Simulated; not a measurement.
**Molecular dynamics of C$_{2}$H$_{9}$BO**

Input file:

```yaml
crystal:
  periodic: [false, false, false]
  atoms:
    - { symbol: B, position_ang: [-0.1542, 0.0258, -0.1616] }
    - { symbol: H, position_ang: [-0.869, 0.5033, -1.4077] }
    - { symbol: C, position_ang: [1.0375, 1.0061, 0.2243] }
    - { symbol: C, position_ang: [-1.1639, -0.5445, 0.922] }
    - { symbol: H, position_ang: [-0.3488, -0.3102, -1.6039] }
    - { symbol: O, position_ang: [0.3997, -1.268, -1.1993] }
    - { symbol: H, position_ang: [0.6577, 1.9435, 0.6261] }
    - { symbol: H, position_ang: [1.6672, 0.5689, 0.9984] }
    - { symbol: H, position_ang: [1.6846, 1.2586, -0.6151] }
    - { symbol: H, position_ang: [-1.7002, 0.2543, 1.4289] }
    - { symbol: H, position_ang: [-0.634, -1.1063, 1.6877] }
    - { symbol: H, position_ang: [-1.902, -1.2143, 0.4888] }
    - { symbol: H, position_ang: [1.3255, -1.1172, -1.3886] }
magnetization:
  spin_polarized: true
basis:
  gaussian: { orbitals: "6-31G*" }
hamiltonian:
  xc: r2scanh
md:
  timestep: 0.5
  n_steps: 150
  ensemble: nve
  temperature: 300.0
  initial_velocities: maxwell_boltzmann
  seed: 2840
```

Command:

```bash
$ dft run input.yaml --threads 2 --pin off --max-ram 3072MiB --backend cpu --events-out ev --progress --plain --runs-dir out
```

It starts from a rough guess of a transition structure, not a stationary point.

Output, in part (one step line in 3, the closing report, with atoms numbered from 0):

```
md step     0: t =     0.00 fs  T =   300.0 K  F+E_penalty+E_count = -4939.62338198 eV  E_kin = 0.426558 eV  conserved = -4939.19682398 eV  (28 SCF iters)
md step     3: t =     1.50 fs  T =   293.0 K  F+E_penalty+E_count = -4939.61250187 eV  E_kin = 0.416554 eV  conserved = -4939.19594750 eV  (31 SCF iters)
md step     6: t =     3.00 fs  T =   300.1 K  F+E_penalty+E_count = -4939.62235482 eV  E_kin = 0.426720 eV  conserved = -4939.19563529 eV  (30 SCF iters)
md step     9: t =     4.50 fs  T =   360.4 K  F+E_penalty+E_count = -4939.70829183 eV  E_kin = 0.512431 eV  conserved = -4939.19586131 eV  (29 SCF iters)
md step    12: t =     6.00 fs  T =   451.8 K  F+E_penalty+E_count = -4939.83996179 eV  E_kin = 0.642428 eV  conserved = -4939.19753344 eV  (27 SCF iters)
md step    15: t =     7.50 fs  T =   471.6 K  F+E_penalty+E_count = -4939.86761663 eV  E_kin = 0.670483 eV  conserved = -4939.19713404 eV  (27 SCF iters)
md step    18: t =     9.00 fs  T =   506.0 K  F+E_penalty+E_count = -4939.91469037 eV  E_kin = 0.719390 eV  conserved = -4939.19530025 eV  (27 SCF iters)
md step    21: t =    10.50 fs  T =   657.1 K  F+E_penalty+E_count = -4940.13327251 eV  E_kin = 0.934303 eV  conserved = -4939.19896966 eV  (27 SCF iters)
md step    24: t =    12.00 fs  T =   675.6 K  F+E_penalty+E_count = -4940.15892932 eV  E_kin = 0.960579 eV  conserved = -4939.19835002 eV  (27 SCF iters)
md step    27: t =    13.50 fs  T =   593.7 K  F+E_penalty+E_count = -4940.04009468 eV  E_kin = 0.844120 eV  conserved = -4939.19597501 eV  (27 SCF iters)
md step    30: t =    15.00 fs  T =   603.4 K  F+E_penalty+E_count = -4940.05443170 eV  E_kin = 0.857983 eV  conserved = -4939.19644857 eV  (27 SCF iters)
md step    33: t =    16.50 fs  T =   662.2 K  F+E_penalty+E_count = -4940.13940463 eV  E_kin = 0.941550 eV  conserved = -4939.19785479 eV  (26 SCF iters)
md step    36: t =    18.00 fs  T =   674.5 K  F+E_penalty+E_count = -4940.15421781 eV  E_kin = 0.958974 eV  conserved = -4939.19524348 eV  (27 SCF iters)
md step    39: t =    19.50 fs  T =   754.7 K  F+E_penalty+E_count = -4940.27121214 eV  E_kin = 1.073093 eV  conserved = -4939.19811955 eV  (27 SCF iters)
md step    42: t =    21.00 fs  T =   743.4 K  F+E_penalty+E_count = -4940.25553527 eV  E_kin = 1.057046 eV  conserved = -4939.19848938 eV  (27 SCF iters)
md step    45: t =    22.50 fs  T =   625.7 K  F+E_penalty+E_count = -4940.08550453 eV  E_kin = 0.889694 eV  conserved = -4939.19581045 eV  (26 SCF iters)
md step    48: t =    24.00 fs  T =   625.2 K  F+E_penalty+E_count = -4940.08510571 eV  E_kin = 0.888936 eV  conserved = -4939.19617008 eV  (27 SCF iters)
md step    51: t =    25.50 fs  T =   691.5 K  F+E_penalty+E_count = -4940.18244636 eV  E_kin = 0.983182 eV  conserved = -4939.19926391 eV  (27 SCF iters)
md step    54: t =    27.00 fs  T =   621.5 K  F+E_penalty+E_count = -4940.07887227 eV  E_kin = 0.883632 eV  conserved = -4939.19523993 eV  (27 SCF iters)
md step    57: t =    28.50 fs  T =   618.0 K  F+E_penalty+E_count = -4940.07645238 eV  E_kin = 0.878723 eV  conserved = -4939.19772981 eV  (26 SCF iters)
md step    60: t =    30.00 fs  T =   584.9 K  F+E_penalty+E_count = -4940.02815943 eV  E_kin = 0.831711 eV  conserved = -4939.19644811 eV  (27 SCF iters)
md step    63: t =    31.50 fs  T =   604.3 K  F+E_penalty+E_count = -4940.05440282 eV  E_kin = 0.859216 eV  conserved = -4939.19518683 eV  (29 SCF iters)
md step    66: t =    33.00 fs  T =   769.5 K  F+E_penalty+E_count = -4940.29236350 eV  E_kin = 1.094122 eV  conserved = -4939.19824119 eV  (27 SCF iters)
md step    69: t =    34.50 fs  T =   820.7 K  F+E_penalty+E_count = -4940.36704319 eV  E_kin = 1.166864 eV  conserved = -4939.20017941 eV  (27 SCF iters)
md step    72: t =    36.00 fs  T =   653.3 K  F+E_penalty+E_count = -4940.12306357 eV  E_kin = 0.928925 eV  conserved = -4939.19413841 eV  (27 SCF iters)
md step    75: t =    37.50 fs  T =   666.1 K  F+E_penalty+E_count = -4940.14424845 eV  E_kin = 0.947049 eV  conserved = -4939.19719960 eV  (27 SCF iters)
md step    78: t =    39.00 fs  T =   706.0 K  F+E_penalty+E_count = -4940.20295643 eV  E_kin = 1.003793 eV  conserved = -4939.19916317 eV  (27 SCF iters)
md step    81: t =    40.50 fs  T =   603.6 K  F+E_penalty+E_count = -4940.05450003 eV  E_kin = 0.858250 eV  conserved = -4939.19625028 eV  (27 SCF iters)
md step    84: t =    42.00 fs  T =   574.7 K  F+E_penalty+E_count = -4940.01303179 eV  E_kin = 0.817137 eV  conserved = -4939.19589468 eV  (29 SCF iters)
md step    87: t =    43.50 fs  T =   638.0 K  F+E_penalty+E_count = -4940.10559107 eV  E_kin = 0.907109 eV  conserved = -4939.19848216 eV  (30 SCF iters)
md step    90: t =    45.00 fs  T =   615.8 K  F+E_penalty+E_count = -4940.07137715 eV  E_kin = 0.875528 eV  conserved = -4939.19584954 eV  (29 SCF iters)
md step    93: t =    46.50 fs  T =   629.9 K  F+E_penalty+E_count = -4940.09401592 eV  E_kin = 0.895678 eV  conserved = -4939.19833821 eV  (29 SCF iters)
md step    96: t =    48.00 fs  T =   546.0 K  F+E_penalty+E_count = -4939.97442682 eV  E_kin = 0.776289 eV  conserved = -4939.19813768 eV  (27 SCF iters)
md step    99: t =    49.50 fs  T =   406.7 K  F+E_penalty+E_count = -4939.77240800 eV  E_kin = 0.578235 eV  conserved = -4939.19417288 eV  (27 SCF iters)
md step   102: t =    51.00 fs  T =   501.7 K  F+E_penalty+E_count = -4939.91062565 eV  E_kin = 0.713350 eV  conserved = -4939.19727519 eV  (27 SCF iters)
md step   105: t =    52.50 fs  T =   598.8 K  F+E_penalty+E_count = -4940.05145222 eV  E_kin = 0.851430 eV  conserved = -4939.20002196 eV  (25 SCF iters)
md step   108: t =    54.00 fs  T =   479.8 K  F+E_penalty+E_count = -4939.87791029 eV  E_kin = 0.682150 eV  conserved = -4939.19575993 eV  (27 SCF iters)
md step   111: t =    55.50 fs  T =   433.4 K  F+E_penalty+E_count = -4939.81312374 eV  E_kin = 0.616189 eV  conserved = -4939.19693458 eV  (29 SCF iters)
md step   114: t =    57.00 fs  T =   419.4 K  F+E_penalty+E_count = -4939.79397398 eV  E_kin = 0.596356 eV  conserved = -4939.19761770 eV  (26 SCF iters)
md step   117: t =    58.50 fs  T =   363.8 K  F+E_penalty+E_count = -4939.71285053 eV  E_kin = 0.517324 eV  conserved = -4939.19552628 eV  (28 SCF iters)
md step   120: t =    60.00 fs  T =   411.9 K  F+E_penalty+E_count = -4939.78304699 eV  E_kin = 0.585683 eV  conserved = -4939.19736350 eV  (28 SCF iters)
md step   123: t =    61.50 fs  T =   437.8 K  F+E_penalty+E_count = -4939.82096874 eV  E_kin = 0.622444 eV  conserved = -4939.19852433 eV  (26 SCF iters)
md step   126: t =    63.00 fs  T =   406.8 K  F+E_penalty+E_count = -4939.77287992 eV  E_kin = 0.578476 eV  conserved = -4939.19440424 eV  (26 SCF iters)
md step   129: t =    64.50 fs  T =   576.6 K  F+E_penalty+E_count = -4940.01896859 eV  E_kin = 0.819788 eV  conserved = -4939.19918049 eV  (26 SCF iters)
md step   132: t =    66.00 fs  T =   622.4 K  F+E_penalty+E_count = -4940.08447448 eV  E_kin = 0.885028 eV  conserved = -4939.19944612 eV  (25 SCF iters)
md step   135: t =    67.50 fs  T =   462.6 K  F+E_penalty+E_count = -4939.85307026 eV  E_kin = 0.657756 eV  conserved = -4939.19531410 eV  (28 SCF iters)
md step   138: t =    69.00 fs  T =   425.7 K  F+E_penalty+E_count = -4939.80071085 eV  E_kin = 0.605229 eV  conserved = -4939.19548149 eV  (27 SCF iters)
md step   141: t =    70.50 fs  T =   508.0 K  F+E_penalty+E_count = -4939.92055489 eV  E_kin = 0.722285 eV  conserved = -4939.19827029 eV  (27 SCF iters)
md step   144: t =    72.00 fs  T =   528.1 K  F+E_penalty+E_count = -4939.94718429 eV  E_kin = 0.750919 eV  conserved = -4939.19626579 eV  (27 SCF iters)
md step   147: t =    73.50 fs  T =   569.1 K  F+E_penalty+E_count = -4940.00800368 eV  E_kin = 0.809181 eV  conserved = -4939.19882241 eV  (26 SCF iters)
md step   150: t =    75.00 fs  T =   536.1 K  F+E_penalty+E_count = -4939.95814479 eV  E_kin = 0.762243 eV  conserved = -4939.19590147 eV  (28 SCF iters)
Total energy: -4939.95815128 eV, -181.5401136358 hartree
Atom 0 at    -0.448539     0.510541    -0.017823 Å, force     1.123100    -1.225180     1.005316 eV/Å
Atom 1 at    -1.001049     1.238606    -0.617934 Å, force    -2.045893     1.861388    -2.170968 eV/Å
Atom 2 at     1.000989     0.944555     0.272271 Å, force    -0.645448     0.010512     0.305958 eV/Å
Atom 3 at    -1.131396    -0.531889     0.872667 Å, force     1.044615    -0.713245     1.064005 eV/Å
Atom 4 at     0.587738    -1.723611    -0.450799 Å, force    -0.068431     0.315457    -1.651836 eV/Å
Atom 5 at     0.528595    -1.493839    -1.424852 Å, force     0.467740     0.308720     1.445141 eV/Å
Atom 6 at     0.864220     1.647229     1.086584 Å, force    -0.032101     0.589889     0.398791 eV/Å
Atom 7 at     1.578404     0.166764     0.700676 Å, force     1.206320    -0.861541     0.294096 eV/Å
Atom 8 at     1.474899     1.487582    -0.515832 Å, force     0.656593     0.307295    -0.602223 eV/Å
Atom 9 at    -1.375804     0.071196     1.761237 Å, force    -0.621931    -0.053591    -0.009242 eV/Å
Atom 10 at    -0.346610    -1.191784     1.297455 Å, force    -0.372766    -0.201051    -0.102280 eV/Å
Atom 11 at    -1.961949    -1.141267     0.531555 Å, force    -0.307718     0.217212    -0.023391 eV/Å
Atom 12 at     1.219627    -0.804983    -1.524036 Å, force    -0.404081    -0.555865     0.046635 eV/Å
Dipole moment:     0.286949     0.094257     0.312414 e Å
```

The run went to its last step. The conserved energy stayed within 0.3 meV per atom of its start (net change 0.071 meV per atom), so the integration is sound. The kinetic energy rose, since the run started high on the potential surface and went downhill. It ends in pieces (C2H7B + H2O), so much of that is their flight and rotation, not heat. A run of 0.075 ps of so small a system gives no equilibrium averages. The orbitals stay closed-shell, which can raise the energy where a bond breaks towards radicals; this wasn't checked here.

The planned step would form B1–O6, H2–H5 and break B1–H2, H5–O6. These pairs go: B1–O6 1.75 → 2.64 Å, H2–H5 0.99 → 3.37 Å, B1–H2 1.51 → 1.09 Å, H5–O6 1.28 → 1.00 Å. In the last frame they stand as before the step (other bonds may differ from the relaxed reactants and products). It ends as C2H7B + H2O. Pairs count as bonded within 1.25 times the sum of covalent radii (0.12 Å more for H–H).

Last frame:

```xyz
13
Properties=species:S:1:pos:R:3
B -0.449 0.510 -0.018
H -1.001 1.239 -0.618
C 1.001 0.945 0.272
C -1.131 -0.532 0.873
H 0.588 -1.724 -0.451
O 0.529 -1.494 -1.425
H 0.864 1.647 1.087
H 1.578 0.167 0.701
H 1.475 1.488 -0.516
H -1.376 0.071 1.761
H -0.347 -1.192 1.298
H -1.962 -1.141 0.532
H 1.220 -0.805 -1.524
```

Time of the run: 16 min on 2 threads of Arm Neoverse N1, on a shared host, peak memory 0.26 GiB.
